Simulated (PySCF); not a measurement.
Compound: C₅H₅F₂O (doublet state).
SMILES with atom numbers: `[F:1][CH:2]([F:3])[C:4]1=[C:5][CH2:6][CH2:7][O:8]1` (hydrogens: H9 on C2; H10, H11 on C6; H12, H13 on C7)

Cartesian coordinates in Å at the GFN2-xTB level; atoms count from 1:
```xyz
13
C5H5F2O angstrom
F      2.755   -0.690    0.948
C      2.185    0.105    0.009
F      2.746   -0.257   -1.171
C      0.701   -0.061   -0.018
C     -0.063   -1.110   -0.236
C     -1.509   -0.809   -0.165
C     -1.433    0.711    0.157
O     -0.044    1.081    0.227
H      2.465    1.148    0.221
H     -2.015   -1.009   -1.109
H     -2.005   -1.375    0.624
H     -1.889    0.949    1.120
H     -1.898    1.317   -0.624
```

The hyperfine couplings belong to this conformer and change with its torsions.

The calculation used UKS B3LYP, pcH-1 on C F H O, non-relativistic, mean-field spin-orbit, GIAO (PySCF). The structure is a single GFN2-xTB conformer in the gas phase; no vibrational or solvent corrections. A GFN2-xTB geometry isn't a minimum of the functional, and hyperfine couplings can be far from their values at a DFT geometry. The SCF solution wasn't tested for stability.

Task: The isotropic 13C couplings are +486.2, +69.3, +46.5, +33.3, +5.9 MHz. Assign them to C2; C4; C5; C6; C7.

Result: 
```csv
site,a_iso (MHz),ρ(0) (bohr⁻³),position,distance from C5 (Å),spin population,largest |T| (MHz)
C2,+5.9,+0.0052,2 bonds from C5,2.57,+0.01,2.6
C4,+69.3,+0.0616,1 bond from C5,1.32,-0.11,22.8
C5,+486.2,+0.4325,largest spin population,0.00,+1.04,132.4
C6,+33.3,+0.0296,1 bond from C5,1.48,-0.02,11.6
C7,+46.5,+0.0413,2 bonds from C5,2.31,+0.06,10.9
```

ρ(0) is the spin density at the nucleus and T the dipolar tensor; entries for several nuclei are means. Largest spin populations (Mulliken): C5 (+1.04) and C4 (-0.11). No atom but C5 exceeds +0.15. The positive populations add up to 1.14 and the negative ones to -0.14, together 2S = 1.

Nuclei that the bonding pattern makes equivalent are averaged, as if the motion that swaps them (rotation, inversion, ring flip) were fast.

Time and hardware: the PySCF run behind this (13 atoms in its input) took 51 s of wall time on one thread of Arm Neoverse V2, with a peak memory of 0.99 GiB. The host was shared with other jobs.
